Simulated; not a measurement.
Stepwise reaction of `C[Si](O)(O)[SiH3]` with hydrogen chloride, as a gas-phase model of exchange steps in deposition or etching. ΔE in kJ/mol.

Calculated with an electronic-structure code (gas phase, PBE0-D4/def2-TZVP geometries, no zero-point term in ΔE). CBS: MP2 limit from def2 TZ/QZ plus the TZ coupled-cluster correction, frozen cores. This one scheme is used for every species. Functionals use def2-TZVPP. B3LYP here is the variant with VWN-RPA as its local correlation; programs differ in this. One conformer a species, not always the lowest.

```tsv
step	reaction	PBE-D4	B3LYP-D4	ωB97M-V	CCSD(T)/CBS
1	`C[Si](O)(O)[SiH3]` + HCl → `C[Si](O)([SiH3])Cl` + H₂O	-16.1	-9.7	-10.7	-12.3
2	`C[Si](O)([SiH3])Cl` + HCl → `C[Si]([SiH3])(Cl)Cl` + H₂O	-9.0	-1.6	-2.6	-5.2
```

Task: By hand: ΔE of the 2 steps together at CCSD(T)/CBS.

Result: (-12.3) + (-5.2) = -17.5 kJ/mol, or -8.8 kJ/mol a step.

In ΔE each step is higher than the one before. All are downhill at CCSD(T)/CBS. PBE-D4 differs from CCSD(T)/CBS by -3.8 to -3.8 kJ/mol a step. Isolated molecules leave out the surface, adducts and barriers. Largest T1 diagnostic: 0.012.

Wall-clock times of runs on species here: PBE0-D4/def2-TZVP vibrational analysis (4 runs), 0.8 s to 3.6 min each. They ran on 2 to 4 threads of Arm Neoverse V1 (where recorded). Some shared hosts; development build.
